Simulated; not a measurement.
Excited configurations of Rn III: one electron is placed in a higher orbital outside [Hg] 6p3. The ground configuration is [Hg] 6p4. Method: Dirac Kohn-Sham, PBEsol, spin-unpolarised, spherical densities, point nucleus; open shells fill j = l - 1/2 first; computed with a radial shooting solver on a logarithmic mesh with Libxc functionals. Excitation = E - E(ground); binding = E(ion) - E, where the ion is the core of charge +3; n* = 3/sqrt(2 binding) in atomic units, and the quantum defect is n - n*.

| outer orbital | excitation (eV) | binding (eV) | n* | quantum defect |
|---|---|---|---|---|
| 5f5/2 | 17.713 | 10.449 | 3.423 | 1.577 |
| 6d3/2 | 13.159 | 15.002 | 2.857 | 3.143 |
| 6f5/2 | 21.438 | 6.724 | 4.268 | 1.732 |
| 7s1/2 | 12.562 | 15.600 | 2.802 | 4.198 |
| 7p1/2 | 15.599 | 12.563 | 3.122 | 3.878 |
| 7d3/2 | 20.095 | 8.066 | 3.896 | 3.104 |
| 7f5/2 | 23.621 | 4.541 | 5.193 | 1.807 |

The Delta-SCF ionisation energy is 28.161 eV (NIST Atomic Spectra Database: 29 eV, semi-empirical). Self-interaction in the functional shifts the binding energies and quantum defects, so they are the method's values and not measured ones. Spin polarisation and multiplet splitting are left out, so open shells lie too high by an amount that depends on their filling.

Beside tabulated values, note that spin-unpolarised runs miss the spin-polarisation part of the exchange energy of open shells.

Run times: 9 timed runs behind this needed 0.2 to 0.23 s of wall time each (median 0.22 s), on one thread (processor not recorded).
